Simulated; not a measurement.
The gradient vanishes at this geometry of H4HfO4 (charge +1), reached from a start meant as [Hf(OH)4]+ (point group C2).

```xyz
9

Hf    -0.0941    -0.1442     0.2702
O      1.2935    -0.1888    -1.2160
H      2.0725     0.3301    -1.4734
O      0.4699     0.5048     1.9505
H      0.6663     0.7360     2.8611
O     -0.5151     1.3778    -1.0109
H     -0.8934     1.4713    -1.8999
O     -1.2231    -1.6553     0.2039
H     -1.7765    -2.4317     0.3146
```
Charge +1, spin multiplicity 2.

Task: Minimum or saddle, according to r2SCAN/def2-TZVP with def2 ECPs, unrestricted as run?

Result: Minimum. Harmonic wavenumbers (cm⁻¹): 81, 134, 136, 155, 162, 309, 335, 390, 424, 432, 467, 476, 505, 588, 601, 744, 761, 3750, 3761, 3885, 3890. No other multiplicity that converged ends lower. At this point <S²> = 0.76. Spin–orbit coupling is left out, which matters for heavy atoms.
